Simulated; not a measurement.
Isomers of C2H5FSSi, relaxed with PBE0-D4/def2-TZVP; electronic energies, one conformer each and not always the lowest. Functionals use def2-TZVPP; CBS adds triple-zeta CCSD(T) − MP2 to the MP2 limit of def2-TZVPP and def2-QZVPP.

**Question.** Order them by energy at frozen-core CCSD(T)/CBS, lowest first. (Best estimate.)
A. `F/C(S)=C\[SiH3]`
B. `F[Si]1(S)CC1`
C. `FC1C[SiH2]S1`
D. `C=C(F)S[SiH3]`
E. `CC1(F)[SiH2]S1`
F. `C[Si]1(F)CS1`
G. `C[Si@H]1S[C@H]1F`
H. `F/C=C(\[SiH3])S`

**Answer.** F (0.0 kJ/mol), B (75.2 kJ/mol), C (219.1 kJ/mol), G (235.1 kJ/mol), E (268.2 kJ/mol), D (286.9 kJ/mol), A (336.0 kJ/mol), H (347.1 kJ/mol).

**Question.** How do B3LYP, ωB97M-V, MP2/CBS(def2), PBE0-D4 place them (kJ/mol, against `C[Si]1(F)CS1`)? (An estimate is asked.)

**Answer.** Computed: 
| isomer | B3LYP | ωB97M-V | MP2/CBS(def2) | PBE0-D4 |
| --- | --- | --- | --- | --- |
| `F/C=C(\[SiH3])S` | 326.1 | 343.8 | 369.4 | 345.2 |
| `C=C(F)S[SiH3]` | 265.0 | 282.5 | 306.8 | 282.6 |
| `C[Si@H]1S[C@H]1F` | 224.1 | 228.6 | 244.8 | 221.1 |
| `CC1(F)[SiH2]S1` | 260.0 | 264.6 | 278.6 | 256.6 |
| `F/C(S)=C\[SiH3]` | 310.7 | 330.0 | 357.6 | 331.1 |
| `FC1C[SiH2]S1` | 215.7 | 213.3 | 230.8 | 207.2 |
| `F[Si]1(S)CC1` | 72.6 | 72.5 | 78.8 | 72.7 |

B3LYP here is the variant with VWN-RPA as its local correlation; programs differ in this.

Wall-clock times of runs on species here (10 atoms): PBE0-D4/def2-TZVPP single point (8 runs), 1.3 to 3.4 s each; PBE0-D4/def2-TZVP vibrational analysis (2 runs), 2.3 to 2.9 min each. They ran on 4 threads of various AMD EPYC and Arm Neoverse processors (where recorded). Some hosts were shared with other jobs. The program was a development build.
